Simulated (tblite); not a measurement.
Start geometry of `[H]/N=C\C1=CC=C(F)[C]=C1` [radical] from a force field or distance geometry (Å):
```
atom  x, y, z in Å
N1     3.0101   -0.2280   -0.2784
C2     1.9684    0.5457   -0.1241
C3     0.5718    0.1037   -0.0352
C4     0.1784   -1.2270   -0.1486
C5    -1.1724   -1.5799   -0.0530
C6    -2.1330   -0.5858    0.1168
F7    -3.4221   -0.9156    0.1917
C8    -1.7535    0.7563    0.2260
C9    -0.4050    1.0978    0.1438
H10    2.7540   -1.2142   -0.3511
H11    2.1613    1.6229   -0.0240
H12    0.8951   -2.0360   -0.2787
H13   -2.5291    1.5114    0.3719
H14   -0.1246    2.1480    0.2208
```

Task: What comes out of this run: GFN2-xTB geometry optimisation, gas phase (tblite)?

Result: 
```
atom  x, y, z in Å
N1     2.9916   -0.2136   -0.2765
C2     1.9721    0.5024   -0.1205
C3     0.5575    0.1198   -0.0373
C4     0.1636   -1.2261   -0.1384
C5    -1.1556   -1.5263   -0.0572
C6    -2.1316   -0.5843    0.1206
F7    -3.4311   -0.9050    0.1977
C8    -1.7627    0.7558    0.2249
C9    -0.4266    1.0912    0.1440
H10    2.8305   -1.2161   -0.3594
H11    2.1548    1.5715   -0.0319
H12    0.9062   -1.9989   -0.2787
H13   -2.5319    1.4999    0.3661
H14   -0.1374    2.1293    0.2242
```

The energy falls by 19.8 kJ/mol over 19 L-BFGS steps, the largest force on an atom goes from 2.95 to 0.008 eV/Å, and the atoms move by 0.036 Å rms after alignment. The bond that changes most is N1=C2 (ends: nitrogen bonded to C and H; carbon bonded to C, N and H), which shortens by 0.051 Å. Bonds longer at the end by more than 0.005 Å: 2 of 14; shorter: 10. Among the angles that change most is C5–C4–H12, from 117.1° to 121.2°. Rotational constants go from 5321, 975.9, 824.7 to 5478, 978.3, 830.1 MHz. The orientation of the end geometry is arbitrary; only internal coordinates are fixed.

The run took under 0.1 s wall on an Arm Neoverse V2 with one thread, no GPU, shared host with 96 logical CPUs at a one-minute load of 49.

Its GFN2-xTB frequencies are all real (lowest 48 cm⁻¹).

One conformer stands for the species.

All values are computed, not measured.
